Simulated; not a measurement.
Basis sets compared for MoCp2(C2H4) (C12H14Mo). Charge 0, multiplicity 1. Geometry PBE-D4/def2-SVP. The program on 2 threads of AMD EPYC 7R13 on a shared host and a share (18 GiB) of an NVIDIA H100 80GB HBM3; times are rough, and most runs start from earlier orbitals.

```xyz
27

Mo    0.0331   -0.0228    0.0020
C     1.6700   -0.5938    1.4368
C     0.4067   -0.9009    2.0743
C    -0.2452    0.3525    2.2886
C     0.5829    1.4072    1.7772
C     1.7678    0.8357    1.2288
H     2.4560   -1.3213    1.2135
H     0.0690   -1.8799    2.4325
H    -1.2223    0.4847    2.7653
H     0.3457    2.4761    1.7969
H     2.6228    1.3848    0.8178
C    -0.1619   -0.0736   -2.3235
C    -0.8983   -1.1911   -1.8053
C    -0.0040   -2.0378   -1.0875
C     1.3086   -1.4361   -1.1966
C     1.2100   -0.2002   -1.9444
H    -0.5824    0.7478   -2.9134
H    -1.9720   -1.3653   -1.9321
H    -0.2501   -3.0024   -0.6289
H     2.2401   -1.8804   -0.8332
H     2.0349    0.4473   -2.2624
C    -2.1258    0.6225    0.1048
C    -1.3318    1.7314   -0.3804
H    -2.8028    0.1059   -0.5930
H    -2.5562    0.6717    1.1171
H    -1.1693    2.5984    0.2783
H    -1.4253    2.0397   -1.4332
```

In the def2 sets Mo takes a core potential; there is no spin–orbit coupling. Single mean-field runs in def2-TZVP are fitted with def2-universal-jkfit.

Binding counts from free atoms (Mo septet, C triplet, H doublet) in the same basis, without a counterpoise term.

| level | functions | energy (Eh) | HOMO (eV) | LUMO (eV) | binding per atom (eV) | wall time |
| --- | --- | --- | --- | --- | --- | --- |
| PBE-D4/def2-SVP | 269 | -533.0342 | -3.55 | -0.96 | 4.98 | 3 s |
| PBE0-D4/def2-SVP | 269 | -533.0426 | -4.58 | 0.02 | 4.87 | 3.3 s |

Question: Estimate the rows for PBE-D4/def2-TZVP (with forces), PBE0-D4/def2-TZVP (with forces).

Answer: 
```csv
level,functions,energy (Eh),HOMO (eV),LUMO (eV),binding per atom (eV),wall time
PBE-D4/def2-TZVP (with forces),496,-533.5489,-3.63,-1.03,4.92,5.5 s
PBE0-D4/def2-TZVP (with forces),496,-533.5517,-4.63,-0.04,4.81,5.5 s
```
